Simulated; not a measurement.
Bk76+, configuration [Ar] 3d3.

Calculated with a radial shooting solver on a logarithmic mesh with Libxc functionals: non-relativistic Kohn-Sham, LB94 model potential, spin-polarised, spherical densities, point nucleus; open shells are filled with parallel spins first (spin-orbit coupling, left out, can overturn this in heavy ions); relativity is left out, which matters for an element this heavy.

Energy parts (hartree):
part                   energy
kinetic            22426.0451
electron-nucleus  -46904.9526
Hartree             2302.3319
(The LB94 potential has no energy functional, so no total or exchange-correlation energy is given.)

Orbitals (lengths in bohr, moments of r in powers of bohr; r(max) is where P^2 peaks):
| orbital | occ. | eigenvalue (hartree) | r(max) | <r^2> |
|---|---|---|---|---|
| 1s up | 1 | -4358.645 | 0.01035 | 0.0003238 |
| 1s down | 1 | -4358.678 | 0.01035 | 0.0003238 |
| 2s up | 1 | -947.2580 | 0.05570 | 0.004873 |
| 2s down | 1 | -947.1308 | 0.05569 | 0.004866 |
| 2p up | 3 | -927.2469 | 0.04306 | 0.003568 |
| 2p down | 3 | -927.2397 | 0.04306 | 0.003563 |
| 3s up | 1 | -382.6969 | 0.1457 | 0.02658 |
| 3s down | 1 | -381.7742 | 0.1458 | 0.02664 |
| 3p up | 3 | -374.1894 | 0.1358 | 0.02387 |
| 3p down | 3 | -373.1894 | 0.1359 | 0.02393 |
| 3d up | 3 | -360.2004 | 0.1042 | 0.01748 |
| 3d down | 0 | -359.2333 | 0.1041 | 0.01749 |

The highest occupied level is 3d up at -9801.6 eV. The electron density at the nucleus is 6.577e+05 e/bohr^3. Spin moment in Bohr magnetons: 3. For comparison, the ionisation energy in NIST's Atomic Spectra Database is 10070 eV (theoretical). In exact Kohn-Sham theory the highest level is minus the ionisation energy, but local and semilocal functionals leave it too shallow, through self-interaction and a potential that decays too fast; potentials with the right tail come closer. The density falls to 0.001 e/bohr^3 at r = 0.47 bohr.

The run behind this took 0.13 s on one thread (processor not recorded).
